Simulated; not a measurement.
F3OSi, charge -1, singlet, at a GFN2-xTB geometry (a state made from the parent by changing its charge) (a gas-phase anion, which may not be bound at this level). Base run: the program with CAM-B3LYP/6-31G*.

The input:
Input:
```yaml
crystal:
  periodic: [false, false, false]
  atoms:
    - {symbol: O, position_ang: [1.68604415, -0.18233265, 0.20883103]}
    - {symbol: Si, position_ang: [0.18845408, -0.02037985, 0.02334165]}
    - {symbol: F, position_ang: [-0.41733793, 1.45603699, -0.31194062]}
    - {symbol: F, position_ang: [-0.81254396, -0.40873416, 1.25069193]}
    - {symbol: F, position_ang: [-0.56197481, -0.85352738, -1.16068814]}
basis:
  gaussian:
    orbitals: 6-31G*
hamiltonian:
  xc: cam_b3lyp
total_charge: -1
```

Variants of this job, named by their change:

```csv
change,basis functions,E (Eh)
base,79,-664.42456
basis = STO-3G,29,-655.21641
basis = pcseg-1,74,-664.38404
basis = cc-pVDZ,74,-664.43650
basis = 6-31+G*,99,-664.48350
basis = 6-311G**,99,-664.57839
basis = def2-SVPD,116,-664.12326
basis = aug-pcseg-1,119,-664.41826
basis = 6-311++G**,119,-664.61039
"basis = 6-311+G(2d,p)",143,-664.63538
basis = def2-TZVPP,166,-664.67942
basis = aug-cc-pVTZ,234,-664.66212
basis = def2-QZVPP,298,-664.71759
```

Totals compare only among sets that treat the same electrons; sets with core potentials leave the core out.

A gas-phase anion may not be bound at this level; its values then depend on the basis.
